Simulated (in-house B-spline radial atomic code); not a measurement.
Settings and results of a run for Db+. Level of theory: Dirac-Hartree-Fock, average of the jj configuration, Fermi nucleus of rms radius 5.95995 fm; calculated with an all-electron radial atomic-structure program (B-spline basis).

In the input, a minus or plus after the letter marks the j = l - 1/2 or j = l + 1/2 subshell.

Command:
```bash
python run_scf.py task.json out
```
Settings (nuclear radius in fm, mass in u):
```
Z                105
configuration    1s2 2s2 2p6 3s2 3p6 3d10 4s2 4p6 4d10 4f14 5s2 5p6 5d10 5f14 6s2 6p6 6d-2 7s2
hamiltonian      dirac
method           hf
spin_polarised   False
nucleus          fermi
rms_radius       5.95995
atomic_mass      268.12567
speed_of_light   137.035999084
```

Output (hartree, bohr):
```
 radial grid: 80 intervals, B-splines of order 8, outer radius 60 bohr

 iter        energy (Eh)    residual
    1      -39692.878194    3.09e+00
    2      -39696.997420    2.99e-01
    3      -39697.946746    8.82e-02
    4      -39697.969911    3.66e-02
    5      -39697.973145    7.09e-03
    6      -39697.973439    8.97e-04
    7      -39697.973447    9.79e-05
    8      -39697.973447    4.07e-05
    9      -39697.973447    1.00e-05
   10      -39697.973447    1.14e-06
   11      -39697.973447    1.30e-07

 total energy                    -39697.97345
 kinetic                           53046.0702
 electron-nucleus                -106592.9445
 electron-electron                 13848.9009

 first-order corrections (not in the total)
   Gaunt                            68.8669
   retardation                      -7.1045
   frequency dependence             -1.8991
   self-energy                      62.1012
   Uehling                         -19.4716
   Wichmann-Kroll                    1.1790
   recoil                            0.0423

 orbital      occ     eigenvalue          <r>       <r^2>       <1/r>     <1/r^3>     <1/r^2>       r_max    small
 1s1/2      2.000     -5955.1411    0.0110599 0.000175785     159.104           -     78142.4    0.006221  1.75e-01
 2s1/2      2.000     -1181.5861    0.0454589  0.00252673     41.6488           -     14238.2     0.03909  4.24e-02
 2p1/2      2.000     -1144.6043    0.0359809   0.0016787      41.786           -     4876.91      0.0266  4.28e-02
 2p3/2      4.000      -866.1261    0.0481184  0.00282786     26.5992     57642.7     977.704     0.03736  3.38e-02
 3s1/2      2.000      -314.3632       0.1194    0.016501     14.8415           -     3446.18      0.1115  1.48e-02
 3p1/2      2.000      -297.2276     0.111207    0.014597     14.7818           -     1243.79      0.1022  1.48e-02
 3p3/2      4.000      -230.3653     0.132786   0.0205576     10.7554     15219.6      254.53      0.1231  1.22e-02
 3d3/2      4.000      -204.1288     0.113761   0.0152051     10.6362     2730.49     143.673     0.09377  1.21e-02
 3d5/2      6.000      -191.8975     0.119844   0.0167475     9.95331     1924.24     121.927     0.09909  1.15e-02
 4s1/2      2.000       -88.3464     0.256907   0.0746942     6.33672           -     978.523       0.247  5.63e-03
 4p1/2      2.000       -80.2206     0.253338   0.0732527     6.23542           -     351.858       0.242  5.54e-03
 4p3/2      4.000       -61.4820     0.292702   0.0974163     4.89444     4342.18     74.5137      0.2803  4.58e-03
 4d3/2      4.000       -48.8295     0.285425   0.0938657     4.71656     753.711     40.8614      0.2668  4.34e-03
 4d5/2      6.000       -45.5904     0.296548    0.101091     4.47433      514.47     34.8104      0.2773  4.12e-03
 4f5/2      6.000       -28.9460     0.277462   0.0890801     4.23814     135.671     21.5676      0.2296  3.75e-03
 4f7/2      8.000       -28.0322     0.282685   0.0923091     4.14794     124.539     20.5515       0.234  3.66e-03
 5s1/2      2.000       -22.1288     0.519849     0.30227     2.86565           -     272.118      0.4992  1.97e-03
 5p1/2      2.000       -18.6026     0.533125    0.319377     2.75415           -     94.3708      0.5073  1.87e-03
 5p3/2      4.000       -13.5889     0.613513    0.422594     2.24776     1124.16     20.2171      0.5812  1.50e-03
 5d3/2      4.000        -8.3869     0.663366    0.499744     2.02952     170.261     10.0733      0.6094  1.27e-03
 5d5/2      6.000        -7.6287     0.690535    0.541223     1.92995     113.352     8.52963      0.6327  1.18e-03
 5f5/2      6.000        -1.6369     0.881615    0.923255     1.48582     18.9301     3.74485      0.7154  7.41e-04
 5f7/2      8.000        -1.4987     0.901206    0.964172     1.44938     17.0038     3.52965      0.7299  7.11e-04
 6s1/2      2.000        -3.9186      1.12443     1.41443     1.21662           -     58.7625       1.033  5.12e-04
 6p1/2      2.000        -2.7222      1.23083     1.70654      1.0996           -     18.0102       1.104  4.28e-04
 6p3/2      4.000        -1.7575      1.48293     2.47977    0.875347     177.244     3.47806       1.308  2.91e-04
 6d3/2      2.000        -0.5658      2.18455     5.57256    0.588625     13.0027    0.967341       1.729  1.30e-04
 7s1/2      2.000        -0.5566      3.02718     10.2999    0.416686           -     6.50677       2.629  6.59e-05

 Slater integrals (Eh)
   F0(6d3/2,6d3/2)               0.414926
   F2(6d3/2,6d3/2)               0.215970
   F0(6d3/2,7s1/2)               0.336018
   G2(6d3/2,7s1/2)               0.119483
   F0(7s1/2,7s1/2)               0.297820
```


For the Dirac Hamiltonian the kinetic term is c α·p + (β - 1)c².

The run behind this took 1.9 s on one thread (processor not recorded).
